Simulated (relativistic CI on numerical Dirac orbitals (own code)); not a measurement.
## Electric-dipole transitions in Cm XXXIII

These numbers are calculated, not measured: Dirac-Coulomb-Breit CI, KLI orbitals optimised for each configuration, model QED (radiative potential, 1s self-energy scaled to tabulated hydrogen-like ionisation energies), unscaled Slater integrals (own radial code, finite nucleus).

CI space (outside the closed core [Kr] 4d10): 4f¹⁴5s²5p², 4f¹⁴5s5p³, 4f¹⁴5s²5p5d, 4f¹⁴5p⁴, 4f¹⁴5s²5d², 4f¹⁴5s5p²5d, 4f¹⁴5s²5p5f, 4f¹⁴5p²5d², 4f¹⁴5s²5p5g, 4f¹⁴5s5p²5f, 4f¹²5s²5p⁴, 4f¹⁴5s²5f², 4f¹³5s²5p³, 4f¹⁴5p³5d, 4f¹³5s5p⁴, 4f¹⁴5s5p5d², 4f¹⁴5s5p²5g, 4f¹⁴5s²5p6s, 4f¹⁴5s²5d5f, 4f¹⁴5s²5d6s, 4f¹⁴5s²5g², 4f¹⁴5p²5f², 4f¹⁴5s²5p6p, 4f¹⁴5p³5f, 4f¹⁴5s²5d5g, 4f¹³5s5p³5d, 4f¹⁴5s5p5d5f, 4f¹³5s²5p²5d, 4f¹³5s²5p5d², 4f¹⁴5p³6s, 4f¹⁴5s5p5d6s, 4f¹⁴5s5p²6s, 4f¹⁴5s²5p6d, 4f¹⁴5s²5f6s, 4f¹⁴5p²5g², 4f¹⁴5s²6s². Levels of other configurations are missing.

```
λ vac (nm)                  Lower                    Upper   A (s⁻¹)        gf  Branching (%)
    5.5202    4f¹³5s²5p³ ³G5 [30]  4f¹³5s²5p²5d ³G°5 [324]  2.32e+12  1.16e+01           97.1
    5.5375   4f¹⁴5s²5p5d ³F°2 [8]      4f¹⁴5s²5d² ³F2 [80]  1.38e+12  3.17e+00           39.5
    5.5586    4f¹³5s²5p³ ³G5 [30]  4f¹³5s²5p²5d ³F°4 [317]  2.06e+12  8.58e+00           91.9
    5.5663    4f¹³5s²5p³ ³F4 [33]  4f¹³5s²5p²5d ³G°5 [334]  2.04e+12  1.04e+01           92.4
    5.5690    4f¹³5s²5p³ ³G5 [30]  4f¹³5s²5p²5d ³H°6 [315]  2.05e+12  1.24e+01           99.8
    5.5744    4f¹³5s²5p³ ³G4 [37]  4f¹³5s²5p²5d ³I°5 [390]  2.03e+12  1.04e+01           99.0
    5.6521     4f¹⁴5s²5p² ³P0 [1]     4f¹⁴5s²5p5d ³D°1 [9]  2.23e+12  3.20e+00           99.3
    5.6594     4f¹⁴5s²5p² ³P1 [2]    4f¹⁴5s²5p5d ³P°1 [22]  1.42e+12  2.04e+00           85.1
    5.6881   4f¹⁴5s5p²5d ³D3 [20]   4f¹⁴5s5p5d² ³F°4 [215]  1.61e+12  7.01e+00           85.0
    5.6919     4f¹⁴5s²5p² ³P1 [2]    4f¹⁴5s²5p5d ³D°2 [21]  8.35e+11  2.03e+00           43.6
    5.6989     4f¹⁴5s5p³ ³P°2 [4]     4f¹⁴5s5p²5d ³D2 [55]  1.59e+12  3.86e+00           90.2
    5.7098     4f¹⁴5s5p³ ³P°2 [4]     4f¹⁴5s5p²5d ⁵P3 [52]  1.08e+12  3.70e+00           82.5
    5.7248   4f¹⁴5s5p²5d ³D3 [20]   4f¹⁴5s5p5d² ⁵D°3 [211]  1.77e+12  6.08e+00           84.6
    5.7270  4f¹⁴5s²5p5d ³F°3 [11]     4f¹⁴5s²5d² ¹G4 [100]  1.54e+12  6.82e+00           89.0
    5.7280     4f¹⁴5s²5p² ¹D2 [3]    4f¹⁴5s²5p5d ³F°3 [24]  1.53e+12  5.27e+00          100.0
    5.7688     4f¹⁴5s²5p² ¹D2 [3]    4f¹⁴5s²5p5d ³D°2 [21]  1.08e+12  2.69e+00           56.2
    5.8535   4f¹⁴5s²5p5d ³D°1 [9]      4f¹⁴5s²5d² ³F2 [80]  2.07e+12  5.31e+00           59.3
    6.8089  4f¹⁴5s²5p5d ³D°2 [21]    4f¹⁴5s5p²5d ³F3 [159]  1.22e+12  5.94e+00           42.0
    6.8796   4f¹⁴5s²5p5d ³F°2 [8]     4f¹⁴5s5p²5d ³G3 [57]  1.59e+12  7.90e+00           97.4
    6.9991   4f¹⁴5s²5p5d ³D°1 [9]     4f¹⁴5s5p²5d ³F2 [63]  1.11e+12  4.08e+00           44.2
    7.0445     4f¹⁴5s²5p² ¹D2 [3]      4f¹⁴5s5p³ ¹D°2 [16]  9.31e+11  3.46e+00           97.3
    7.1418  4f¹⁴5s²5p5d ³P°2 [10]     4f¹⁴5s5p²5d ³D3 [69]  7.52e+11  4.03e+00           54.3
    7.2212     4f¹⁴5s²5p² ³P2 [6]      4f¹⁴5s5p³ ³P°2 [38]  9.29e+11  3.63e+00           99.5
    7.3296  4f¹⁴5s²5p5d ³F°3 [24]    4f¹⁴5s²5p5f ¹G4 [142]  1.03e+12  7.46e+00           81.0
    8.2140    4f¹⁴5s5p³ ³D°2 [12]     4f¹⁴5s5p²5d ³D3 [69]  5.70e+11  4.04e+00           41.1
    8.4926     4f¹⁴5s²5p² ³P2 [6]    4f¹⁴5s²5p5d ³D°3 [28]  9.18e+11  6.95e+00           96.9
    8.5033    4f¹⁴5s5p³ ³D°3 [13]     4f¹⁴5s5p²5d ³F4 [70]  5.48e+11  5.34e+00           51.7
    8.7692    4f¹⁴5s5p³ ¹D°2 [16]     4f¹⁴5s5p²5d ¹F3 [74]  5.91e+11  4.77e+00           42.3
    8.8740     4f¹⁴5s5p³ ³P°2 [4]     4f¹⁴5s5p²5d ³D3 [20]  3.12e+11  2.58e+00           91.0
    8.9989     4f¹⁴5s²5p² ¹D2 [3]    4f¹⁴5s²5p5d ³F°3 [11]  2.82e+11  2.39e+00          100.0
```

Terms are leading LS components. Brackets give the number of a level in order of energy, since labels repeat. The list gives strong lines, with weight on those to low levels, without lines whose two gauges differ by over a factor of 2.5, among the lowest 400 of 3072 levels, so that lines to higher ones, which can be the strongest, are missing. Levels whose partners in the same complex of configurations lie outside the list can be far off, and so can their lines. Rates are taken at the computed energies, electric ones in the length gauge.

At this charge energies of transitions that change n are usually good to better than 1 %, and those within a shell (Δn = 0) to a few per cent.

**Question.** From the table, what is the radiative lifetime of 4f¹⁴5s²5d² ³F2?

**Answer.** The listed rates from this level add up to about 3.44e+12 s⁻¹, 99 % of its decay; with all channels τ = 2.87e-13 s.

LS names give the leading component of a level, which can be under half, so a name can repeat, a term be missing and a line seem to break the LS rules.

The run behind this took 7 s of wall time on one thread (processor not recorded).
